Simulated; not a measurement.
A nudged elastic band was laid between two geometries of C2H5NSi (9 atoms, charge 0, multiplicity 1).

Level of theory: RKS PBE0-D4/def2-SVP.

```
movable images  : 5
climbing image  : yes
spring          : 5.0 eV/Å²
optimiser       : quadratic models (default)
start path      : IDPP
force threshold : 0.05 eV/Å
iteration limit : 60
end points      : relaxed
```

Initial state:

```xyz
9
Properties=species:S:1:pos:R:3
C -0.686 1.809 0.264
N -0.524 0.570 0.521
C 0.268 -0.202 -0.301
Si 0.498 -1.886 0.032
H -1.317 2.419 0.923
H -0.214 2.311 -0.603
H 0.756 0.267 -1.176
H 1.349 -2.722 -0.851
H -0.129 -2.566 1.190
```

Final state:

```xyz
9
Properties=species:S:1:pos:R:3
C -0.914 1.319 0.651
N 0.331 1.092 0.552
C 0.876 0.175 -0.296
Si 0.318 -1.465 -0.549
H -1.285 1.987 1.438
H -1.648 0.863 -0.043
H 1.757 0.521 -0.854
H 1.180 -2.398 -1.319
H -0.615 -2.094 0.421
```

Task: Which bonds break or form, and what moves?

Result: No bond is made or broken. The dihedral C1–N2–C3–H7 goes from 0 to 135°.

Task: Give the energies along the band, and the barrier.

Result: It converged. The highest image is number 3 of 0 to 6, 22.8 kJ/mol above the first end and 20.8 kJ/mol above the last; the last end lies 2.0 kJ/mol above the first. A vibrational analysis at the climbing image gives one clearly imaginary mode, 200i cm⁻¹: a first-order saddle point.

```tsv
image	path coordinate (Å)	energy (kJ/mol)	dihedral C1–N2–C3–H7 (°)
0	0.00	0.0	0
1	0.60	4.9	21
2	1.20	15.9	45
3	1.81	22.8	75
4	2.31	16.8	100
5	2.82	6.1	121
6	3.33	2.0	135
```

Task: What is the geometry of the highest image?

Result: 
```xyz
9
Properties=species:S:1:pos:R:3
C -0.717 1.709 0.405
N 0.085 0.805 0.773
C 0.647 -0.116 -0.094
Si 0.349 -1.819 -0.198
H -1.093 2.427 1.148
H -1.076 1.817 -0.637
H 1.446 0.280 -0.738
H 1.076 -2.597 -1.228
H -0.719 -2.505 0.569
```

Task: What are the harmonic wavenumbers there?

Result: 200i, 226, 250, 324, 514, 595, 710, 722, 870, 922, 1060, 1121, 1201, 1330, 1494, 1789, 2284, 2313, 3034, 3142, 3176 cm⁻¹.

Time of the run: 56 s on 1 thread of AMD EPYC 9R45 (Zen 5) (shared host), peak memory 0.18 GiB.
